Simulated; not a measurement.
Species: Yb4+. Configuration: [Xe] 4f12 (the NIST ground configuration). All-electron calculation, scalar-relativistic Kohn-Sham, BLYP, spin-polarised, spherical densities, finite nucleus; open shells are filled with parallel spins first (spin-orbit coupling, left out, can overturn this in heavy ions); Fermi nuclear charge, rms radius 5.3108 fm. Program: a radial shooting solver on a logarithmic mesh with Libxc functionals.

Normalised radial functions P(r) = r R(r), r in bohr:

r          5s down    5p up  5d down
0.0008312   0.0476   0.0010   0.0000
0.001109    0.0597   0.0016   0.0000
0.001479    0.0743   0.0027   0.0000
0.001972    0.0914   0.0043   0.0000
0.00263     0.1109   0.0070   0.0001
0.003508    0.1319   0.0114   0.0001
0.004679    0.1527   0.0183   0.0003
0.006241    0.1697   0.0292   0.0006
0.008258    0.1775   0.0454   0.0012
0.01101     0.1688   0.0697   0.0026
0.01469     0.1339   0.1039   0.0055
0.01959     0.0644   0.1477   0.0113
0.02613    -0.0406   0.1964   0.0227
0.03485    -0.1642   0.2357   0.0432
0.04648    -0.2617   0.2394   0.0776
0.062      -0.2639   0.1731   0.1281
0.08269    -0.1131   0.0164   0.1883
0.1103      0.1622  -0.1958   0.2340
0.1471      0.3856  -0.3421   0.2205
0.1962      0.3088  -0.2615   0.1031
0.2617     -0.1214   0.0825  -0.1102
0.349      -0.5473   0.4516  -0.3144
0.4655     -0.4576   0.4622  -0.3481
0.6209      0.2015  -0.0094  -0.1290
0.8215      0.8799  -0.6280   0.2460
1.096       1.0963  -0.9898   0.6163
1.461       0.8029  -0.8978   0.8034
1.949       0.3712  -0.5368   0.7421
2.6         0.1037  -0.2085   0.5027
3.467       0.0156  -0.0478   0.2333
4.625       0.0010  -0.0054   0.0644
6.168       0.0000  -0.0002   0.0093

5s down: eigenvalue -102.91 eV, 4 radial nodes at r = 0.0236, 0.0939, 0.244, 0.576 bohr, <r> = 1.16 bohr, 90 % of the charge inside 1.67 bohr. 5p up: eigenvalue -73.726 eV, 3 radial nodes at r = 0.0847, 0.247, 0.618 bohr, <r> = 1.34 bohr, 90 % of the charge inside 1.95 bohr. 5d down (empty): eigenvalue -38.401 eV, 2 radial nodes at r = 0.228, 0.689 bohr, <r> = 1.86 bohr, 90 % of the charge inside 2.79 bohr.

Timing: the run behind this took 0.36 s of wall time on one thread (processor not recorded).
